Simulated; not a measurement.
The numbers below are computed, except where a source is named.
Db I, configuration [Rn] 5f12 6d3 7s2 7p2 (not the ground configuration). Code: a radial shooting solver on a logarithmic mesh with Libxc functionals. Model: scalar-relativistic Kohn-Sham, PBE, spin-polarised, spherical densities, finite nucleus; open shells are filled with parallel spins first (spin-orbit coupling, left out, can overturn this in heavy ions); Fermi nuclear charge, rms radius 5.96 fm (estimated from 0.836 A^(1/3) + 0.57 fm).

Normalised radial functions P(r) = r R(r), r in bohr:

r         6p down
0.000919   0.0038
0.001497   0.0079
0.002458   0.0169
0.004005   0.0346
0.006524   0.0678
0.01071    0.1234
0.01745    0.1879
0.02866    0.1976
0.04669    0.0351
0.07606   -0.2445
0.1249    -0.1274
0.2035     0.3721
0.3315    -0.0850
0.5443    -0.4895
0.8867     0.6602
1.456      0.9354
2.372      0.2864
3.864      0.0223
6.346      0.0002
10.34      0.0000

6p down: eigenvalue -47.300 eV, 4 radial nodes at r = 0.0497, 0.141, 0.317, 0.691 bohr, <r> = 1.35 bohr, 90 % of the charge inside 1.93 bohr.

Cost: the calculation behind this needed 0.38 s of wall time on one thread (processor not recorded).
